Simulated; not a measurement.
The polonium ion Po59+, 25 electrons, occupied as [Ar] 3d7. Calculated with a radial shooting solver on a logarithmic mesh with Libxc functionals: Dirac Kohn-Sham, HCTH/407, spin-unpolarised, spherical densities, finite nucleus; open shells fill j = l - 1/2 first; Fermi nuclear charge, rms radius 5.5628 fm.

Normalised radial functions P(r) = r R(r) (large component), r in bohr:

```
   r/bohr * 2p3/2, o 3p1/2 (the largest magnitude, 3.88, reaches the edge; | marks zero, & curves that meet)
0.0006681                             &
  0.00092                             &
 0.001277                             *o
 0.001759                             *o
 0.002442                             |&
 0.003389                             |*o
 0.004668                             | &
 0.006479                             |  &
 0.008923                             |    &
  0.01239                             |      o *
   0.0172                             |        o   *
  0.02368                             |          o       *
  0.03287                             |           o           *
  0.04563                             |        o                 *
  0.06284                             |o                       *
  0.08724                   o         |                 *
   0.1201           o                 |         *
   0.1668           o                 |  *
   0.2315                  o          |*
   0.3188                          o  *
   0.4426                             &
```

2p3/2: eigenvalue -17511.8 eV, 0 radial nodes, <r> = 0.0617 bohr, 90 % of the charge inside 0.100 bohr. 3p1/2: eigenvalue -7317.3 eV, 1 radial node at r = 0.0652 bohr, <r> = 0.153 bohr, 90 % of the charge inside 0.229 bohr.

The run behind this took 0.07 s of wall time on one thread (processor not recorded).
